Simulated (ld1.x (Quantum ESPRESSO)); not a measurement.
## Configuration tests for K (Z = 19) (TM)

| Item | Value |
| --- | --- |
| Element | potassium (K) |
| Generator | ld1.x (Quantum ESPRESSO) 7.5 |
| Type | norm-conserving Troullier–Martins (Kleinman–Bylander form) |
| Functional | BP86 |
| Relativity | scalar-relativistic |
| Frozen core | [Ne] |
| Valence charge | 9 |
| Reference configuration | 3s2 3p6 4s0.5 4p0.5 |
| Partial waves | 3p (bound): rc 2.00 bohr; 3d channel at 0.2 Ry: rc 1.85 bohr; 4f channel at -0.1 Ry: rc 1.55 bohr; 3s (bound): rc 1.60 bohr |
| Local potential | the s channel |
| Core correction | Bessel-smoothed model core inside 1.50 bohr |

Occupied shells without a wave of their own: 4p, 4s. They enter only through the test configuration that unscreens the potential, and ld1.x also counts them in the model core charge.

Energies are relative to the spin-unpolarised reference configuration 3s2 3p6 4s0.5 4p0.5; without spin polarisation the order of configurations can differ from experiment.

ld1.x takes every shell without a wave as core, so the model core holds the 4p, 4s electrons as well and exchange and correlation see them twice. This cancels in the reference configuration, but the file is broken for other ones, and its errors say nothing about a proper core correction.

| valence configuration | charge | ΔE all-electron (eV) | error AE − PS (meV) |
| --- | --- | --- | --- |
| 3s2 3p6 4s1 4p0 | 0 | -0.776 | +12 |
| 3s2 3p6 4s0 4p0 | +1 | 3.559 | -322 |
| 3s2 3p6 4s0.5 4p0 | +0.5 | 0.928 | -60 |
| 3s2 3p5 4s1 4p0 | +1 | 24.247 | +39 |
| 3s1 3p6 4s1 4p0 | +1 | 41.308 | +31 |
| 3s2 3p6 4s0 4p1 | 0 | 0.784 | -45 |

ld1.x printed “convergence not achieved” for 1 of the counted tests; its residual had stalled under 1e-8, short of the target of 1e-14.

Time and hardware: the calculation behind this needed 1.8 s of wall time on one thread (processor not recorded).
